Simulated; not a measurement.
Db III, configuration [Rn] 5f14 6d2 7s1. Method: Dirac Kohn-Sham, PBE, spin-unpolarised, spherical densities, finite nucleus; open shells are shared between the two j in proportion to 2j + 1; Fermi nuclear charge, rms radius 5.96 fm (estimated from 0.836 A^(1/3) + 0.57 fm); computed with a radial shooting solver on a logarithmic mesh with Libxc functionals.

Radial electron density D(r) = 4 pi r^2 rho(r):

| r (bohr) | D(r) (e/bohr) |
|---|---|
| 0.0005565 | 24.66 |
| 0.0007603 | 35.88 |
| 0.001039 | 51.10 |
| 0.001419 | 70.98 |
| 0.001939 | 95.50 |
| 0.002648 | 123.3 |
| 0.003618 | 150.6 |
| 0.004943 | 171.4 |
| 0.006753 | 178.9 |
| 0.009226 | 170.5 |
| 0.0126 | 155.8 |
| 0.01722 | 155.7 |
| 0.02352 | 182.0 |
| 0.03214 | 208.7 |
| 0.0439 | 195.7 |
| 0.05998 | 172.1 |
| 0.08194 | 197.6 |
| 0.1119 | 201.4 |
| 0.1529 | 146.7 |
| 0.2089 | 154.7 |
| 0.2854 | 138.7 |
| 0.3868 | 72.05 |
| 0.5285 | 61.03 |
| 0.722 | 49.17 |
| 0.9863 | 27.78 |
| 1.347 | 13.85 |
| 1.841 | 5.340 |
| 2.515 | 1.836 |
| 3.436 | 0.5581 |
| 4.694 | 0.08835 |
| 6.412 | 0.004387 |

D(r) has 5 maxima, at r = 0.00665, 0.0343, 0.0977, 0.236, 0.537 bohr, and minima at 0.0149, 0.0605, 0.170, 0.476 bohr, inside which lie 2.18, 10.70, 30.26, 63.81 electrons.

Time and hardware: the calculation behind this took 0.16 s on one thread (processor not recorded).
